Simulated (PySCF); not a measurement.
Someone meant to run CCSD/pcseg-1 (PySCF) on silane (H₄Si), singlet, geometry from GFN2-xTB.

The PySCF input:
```python
from pyscf import gto, scf, cc

mol = gto.M(
    atom='''
Si   -0.000000    0.000000   -0.000000
H     0.856871    0.832074    0.840902
H    -0.856856   -0.827130    0.845780
H    -0.829613    0.854388   -0.845845
H     0.829598   -0.859332   -0.840837
''',
    basis='pcseg-1',
    charge=0,
    spin=0,
    verbose=3,
    unit='Bohr',
)

mf = scf.RHF(mol)
mf.kernel()

mycc = cc.CCSD(mf)
mycc.kernel()
print('E(CCSD) = %.10f' % mycc.e_tot)
```

Output, abridged:

```
converged SCF energy = -288.72516573591
E(CCSD) = -288.9089442251505  E_corr = -0.1837784892409235
E(CCSD) = -288.9089442252
```

Q: Diagnose this run.

A: unit='Bohr' was typed over coordinates in ångström. The run ends without an error, but with the wrong result: -288.90894 Eh against -291.36390 Eh for the correct input (2.45 Eh). Signs: nuclear repulsion 40.85 Eh in place of 21.62 Eh. Mend: drop the unit.
```diff
     spin=0,
-    unit='Bohr',
 )
```
